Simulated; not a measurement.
Reactions of CH6O2Si2 (`O[SiH2][SiH]1CO1`).

Calculated with an electronic-structure code (gas phase, PBE0-D4/def2-TZVP geometries, no zero-point term in ΔE). CCSD(T)/CBS is the MP2 limit (def2-TZVPP, def2-QZVPP) plus CCSD(T) − MP2 in def2-TZVPP, frozen cores. This one scheme is used for every species. Functionals use def2-TZVPP. For As, Ge, Mg, Se outer-core shells are correlated without core-valence functions, which leaves a few kJ/mol of doubt a bond. Scalar relativity is left out up to krypton. Each species was taken in one conformer, which may not be the lowest.

```json
{"reaction": "`O[SiH2][SiH]1CO1` + `[SiH3]C#[C][GeH3]` → `O[SiH2]C#C[SiH3]` + `[GeH3][SiH]1CO1`", "B2PLYP (kcal/mol)": "-11.1", "CCSD/CBS(def2) (kcal/mol)": "-11.3", "HF/CBS(def2) (kcal/mol)": "-12.1", "PBE0-D4 (kcal/mol)": "-10.2", "CCSD(T)/CBS(def2) (kcal/mol)": "-11.0"}
{"reaction": "`O[SiH2][SiH]1CO1` + `B[Se]C` → `B[SiH]1CO1` + `C[Se][SiH2]O`", "B2PLYP (kcal/mol)": "11.4", "CCSD/CBS(def2) (kcal/mol)": "10.6", "HF/CBS(def2) (kcal/mol)": "7.6", "PBE0-D4 (kcal/mol)": "12.0", "CCSD(T)/CBS(def2) (kcal/mol)": "11.3"}
{"reaction": "`O[SiH2][SiH]1CO1` + `O[C](F)(F)[GeH3]` → `[GeH3][SiH]1CO1` + `O[SiH2]C(O)(F)F`", "B2PLYP (kcal/mol)": "-11.4", "CCSD/CBS(def2) (kcal/mol)": "-11.8", "HF/CBS(def2) (kcal/mol)": "-13.5", "PBE0-D4 (kcal/mol)": "-10.2", "CCSD(T)/CBS(def2) (kcal/mol)": "-11.2"}
{"reaction": "`O[SiH2][SiH]1CO1` + arsine → `[AsH2][SiH]1CO1` + silanol", "B2PLYP (kcal/mol)": "-8.6", "CCSD/CBS(def2) (kcal/mol)": "-8.8", "HF/CBS(def2) (kcal/mol)": "-10.1", "PBE0-D4 (kcal/mol)": "-6.8", "CCSD(T)/CBS(def2) (kcal/mol)": "-8.6"}
{"reaction": "`O[SiH2][SiH]1CO1` + `C[CH](C)[MgH]` → `[SiH3][SiH]1CO1` + `C[CH](C)[Mg][OH]`", "B2PLYP (kcal/mol)": "-11.6", "CCSD/CBS(def2) (kcal/mol)": "-12.7", "HF/CBS(def2) (kcal/mol)": "-9.8", "PBE0-D4 (kcal/mol)": "-9.7", "CCSD(T)/CBS(def2) (kcal/mol)": "-12.4"}
{"reaction": "`O[SiH2][SiH]1CO1` + `[SiH3]SS` → `[SiH3]S[SiH]1CO1` + `O[SiH2]S`", "B2PLYP (kcal/mol)": "-44.5", "CCSD/CBS(def2) (kcal/mol)": "-45.5", "HF/CBS(def2) (kcal/mol)": "-48.0", "PBE0-D4 (kcal/mol)": "-42.5", "CCSD(T)/CBS(def2) (kcal/mol)": "-45.1"}
{"reaction": "`O[SiH2][SiH]1CO1` + H₂S → `S[SiH]1CO1` + silanol", "B2PLYP (kcal/mol)": "-16.7", "CCSD/CBS(def2) (kcal/mol)": "-16.6", "HF/CBS(def2) (kcal/mol)": "-19.9", "PBE0-D4 (kcal/mol)": "-14.0", "CCSD(T)/CBS(def2) (kcal/mol)": "-16.2"}
```

Largest T1 diagnostic: 0.018, for `B[SiH]1CO1`.

Wall times of runs on species here (3 to 13 atoms): PBE0-D4/def2-TZVPP single point (20 runs), 0.25 to 13 s each on 2 to 4 threads; MP2/def2-QZVPP single point (17 runs), 4.3 to 58 s each on 2 to 4 threads; CCSD(T)/def2-QZVPP single point (3 runs), 8 s to 2.5 min each on 2 threads, plus one NVIDIA H100 GPU for one of the runs; PBE0-D4/def2-TZVP relaxation (20 runs), 0.6 to 96 s each on 2 to 4 threads; CCSD(T)/def2-TZVPP single point (20 runs), 0.3 s to 4 min each on 2 to 4 threads, plus one NVIDIA H100 GPU for one of the runs; PBE0-D4/def2-TZVP vibrational analysis (14 runs), 2.9 s to 5.2 min each on 2 to 4 threads. They ran on various AMD EPYC, Arm Neoverse and Intel Xeon processors (where recorded). Some hosts and some GPUs were shared with other jobs. The program was a development build.
